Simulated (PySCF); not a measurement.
# Static response to an electric field

Al(CO)F3, CAlF3O.
Structure used (PBE0-D3(BJ)/def2-SVP), in Å, numbered top down from 1:
```
atom  x, y, z in Å
Al1   -0.0508   -0.0006   -0.8199
C2     0.1127   -0.0051    1.3521
O3     0.1533    0.0021    2.4701
F4     1.5666    0.0152   -1.1763
F5    -0.9010    1.4196   -0.9012
F6    -0.8807   -1.4312   -0.9249
```

Level: B3LYP/def2-SVPD (PySCF), static field, nuclei fixed, core orbitals frozen in the response. The polarisability tensor in these axes (au):

```
x   30.55 -0.01  0.60
y   -0.01 30.59  0.00
z    0.60  0.00 39.88
```

Diagonalise the tensor; give its mean and Δα, where Δα² is half the sum of the squared differences of the eigenvalues.

Principal values 30.51, 30.59 and 39.92 au; mean 33.67 au = 4.99 Å³ = 5.55 × 10⁻⁴⁰ C²·m²/J; Δα = 9.37 au (28 % of the mean).

What is the dipole moment, and where does it point?

(0.28, -0.01, 3.26) D, 3.27 D in size, pointing from the negative to the positive side. Measured along this direction, the outermost atoms are F4, F6 and F5 at the negative end and O3 at the positive end.

Orientational against electronic polarisability at 250 K (dilute gas, rigid molecules)?

In Gaussian units μ²/3kT = 103.32 Å³ against 4.99 Å³, a ratio of 20.71; the Debye molar polarisation (4π/3)N_A(α + μ²/3kT) is 273.2 cm³/mol, leaving out the vibrational part.

What depolarisation ratio follows for Rayleigh scattering of linearly polarised light, taking the static tensor?

ρ = 3Δα²/(45ᾱ² + 4Δα²) = 263.3/(51027 + 351.1) = 0.00512.

What molar refraction does this α imply?

Lorentz–Lorenz: R = (4π/3)N_A α = 2.5225 cm³/(mol·Å³) × 4.99 Å³ = 12.6 cm³/mol, in the limit of long wavelengths.

Isolated species at its PBE0-D3(BJ)/def2-SVP geometry, gas phase.

Timing: the TDDFT B3LYP/def2-SVPD run behind this (6 atoms in its input) needed 14 s on one thread (processor not recorded).
